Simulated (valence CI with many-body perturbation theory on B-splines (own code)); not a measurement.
**Hyperfine factors and g values of Md LXXX**

Computed by relativistic CI+MBPT: four valence electrons over a frozen Dirac-Fock core [Ar], a basis of 7 s, 7 p, 8 d, 6 f, 4 g, 1 h functions for each j, with the one-electron correlation potential Σ1, the two-electron term Σ2, the three-electron term Σ3, Breit, model QED; selected CI, second order for the rest, scaled by the run's own slope (own B-spline code, finite nucleus).

The last digits are not significant, and no measured levels were compared; by estimate large intervals hold to a few tenths of a per cent, small ones and those within an open d or f shell to about a per cent. Excitations out of the core, of the other parity, are not computed and may begin above about 369 eV (a cautious bound); beyond it only levels of the ground parity were kept, without lifetimes. Only levels of the ground parity were solved; by the run's estimate the other parity begins above the list, which can be wrong where configurations are misplaced.

A/g_I is the dipole constant over the nuclear g factor μ/I (μ in nuclear magnetons, uniformly magnetised nucleus), B/Q the quadrupole constant per barn. Both hold the static response of the core; the bare values leave it out. Large factors of s and p1/2 electrons are usually good to 5 to 10 %; those of open d and f shells near neutrality can be off by tens of per cent, and small factors of p3/2, d and f electrons come from cancelling terms and can be off by a factor of two or in sign, in half-filled shells by more. B is blank for J = 1/2, where it vanishes, and for nearly pure S terms. Energies count from the lowest level. Levels with J = 0 are left out.

Levels are named by their leading jj configuration (3d3/2^4 stands for four electrons in 3d with j = 3/2), which in mixed levels can hold well under half, so a name can repeat and another be missing. Letters in brackets count levels of one name in rising energy.

```tsv
Level	E (eV)	g	A/g_I (MHz)	A/g_I bare	B/Q (MHz/b)	B/Q bare
(3d3/2^3 3d5/2) J=1	300.15	1.479	-39700	-34800	50300	50100
(3d3/2^3 3d5/2) J=4	315.00	1.032	198000	199000	3410	1820
(3d3/2^3 3d5/2) J=2	323.77	1.148	136000	138000	235000	235000
(3d3/2^3 3d5/2) J=3	327.89	1.069	180000	181000	187000	187000
(3d3/2^2 3d5/2^2) J=2 [a]	611.44	1.343	22900	26700	94200	94300
(3d3/2^2 3d5/2^2) J=4 [a]	615.32	1.111	156000	159000	-90800	-91900
(3d3/2^2 3d5/2^2) J=3 [a]	619.68	1.185	114000	117000	40500	40400
(3d3/2^2 3d5/2^2) J=5	621.53	1.068	176000	178000	157000	156000
(3d3/2^2 3d5/2^2) J=6	624.06	1.046	189000	191000	205000	204000
(3d3/2^2 3d5/2^2) J=1	634.26	0.996	222000	223000	42900	42800
(3d3/2^2 3d5/2^2) J=3 [b]	634.98	1.013	211000	212000	22300	22300
(3d3/2^2 3d5/2^2) J=4 [b]	635.88	1.016	203000	205000	-36300	-35800
(3d3/2^2 3d5/2^2) J=2 [b]	640.29	1.047	188000	190000	113000	113000
(3d3/2^2 3d5/2^2) J=2 [c]	660.19	0.927	257000	257000	-26900	-27200
(3d3/2^2 3d5/2^2) J=4 [c]	667.38	1.152	134000	137000	304000	304000
(3d3/2^2 3d5/2^2) J=2 [d]	690.01	1.064	184000	186000	-161000	-161000
```

Time and hardware: the calculation behind this took 20 s on one thread of Intel Xeon at 2.3 GHz. The host was shared with other jobs, which can slow a run.
